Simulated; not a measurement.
Reactions of `CN[SiH](N)S`.

Program: an electronic-structure code. Geometries: PBE0-D4/def2-TZVP. ΔE: electronic, gas phase. CBS: MP2 limit from def2 TZ/QZ plus the TZ coupled-cluster correction, frozen cores. Elements past krypton have def2 core potentials. For Ga, In outer-core shells are correlated without core-valence functions, which leaves a few kJ/mol of doubt a bond. Scalar relativity is left out up to krypton. Each species was taken in one conformer, which may not be the lowest. Close contacts that the SMILES don't draw, and that count in the energies: Ga···S 2.70 Å in `N[SiH](S)[GaH2]`.

**Question.** Order these by ΔE at CCSD(T)/CBS, lowest first. (Best estimate.)
A. `CN[SiH](N)S` + `[F][InH][F]` → `CN[SiH2]N` + `[F][In]([F])[SH]`
B. `CN[SiH](N)S` + `F[SiH2][GaH2]` → `N[SiH](S)[GaH2]` + `CN[SiH2]F`
C. `CN[SiH](N)S` + `OC(O)(F)Cl` → `CN[SiH](S)Cl` + `NC(O)(O)F`
D. `CN[SiH](N)S` + `[SiH3]CC=S` → `N[SiH]([SiH3])S` + `CNCC=S`

**Answer.** C (-92.7 kJ/mol), B (-17.3 kJ/mol), A (-2.0 kJ/mol), D (+140.7 kJ/mol).

Largest T1 diagnostic: 0.017, for `[F][InH][F]`.

Wall-clock times of runs on species here: PBE0-D4/def2-TZVP vibrational analysis (10 runs), 33 s to 3.3 min each. They ran on 2 to 4 threads of various AMD EPYC, Arm Neoverse and Intel Xeon processors (where recorded), plus one NVIDIA H100 GPU for one of the runs. Some shared hosts and GPUs; development build.
